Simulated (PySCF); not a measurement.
CH3Li (SMILES [Li][CH3]), singlet, at a GFN2-xTB geometry (such geometries of metal compounds can be far from the true shape); B3LYP/6-31+G*, IEF-PCM(water) run with PySCF.

A correct input:

The PySCF input:
```python
from pyscf import gto, scf, dft, solvent

mol = gto.Mole()
mol.atom = '''
    Li   -1.062434   -0.645958   -0.918277
    C     0.254439    0.154699    0.219916
    H     0.806971   -0.571765    0.824206
    H    -0.165607    0.866160    0.937963
    H     1.019303    0.715288   -0.326831
'''
mol.basis = '6-31+g*'
mol.charge = 0
mol.spin = 0
mol.verbose = 4
mol.build()

mf = dft.RKS(mol)
mf.xc = 'b3lyp'
mf = mf.PCM()
mf.with_solvent.method = 'IEF-PCM'
mf.with_solvent.eps = 78.3553
mf.kernel()
```

It converges to -47.42055 Eh.

Edit:
```diff
 mf = mf.PCM()
-mf.with_solvent.method = 'IEF-PCM'
+mf.with_solvent.method = 'IEFPCM-SMD'
 mf.with_solvent.eps = 78.3553
```

Problem. What does the program do after this edit?

Solution. The model's name is misspelt. The program stops before any SCF cycle: `RuntimeError: Unknown implicit solvent model: IEFPCM-SMD`.

Edit:
```diff
 mf.with_solvent.method = 'IEF-PCM'
-mf.with_solvent.eps = 78.3553
+mf.with_solvent.eps = 1.78
 mf.kernel()
```

Problem. What does the program do after this edit?

Solution. The optical dielectric constant of water was typed for the static one. The run ends without an error, but with the wrong result: -47.40921 Eh against -47.42055 Eh for the correct input (7.11 kcal/mol).
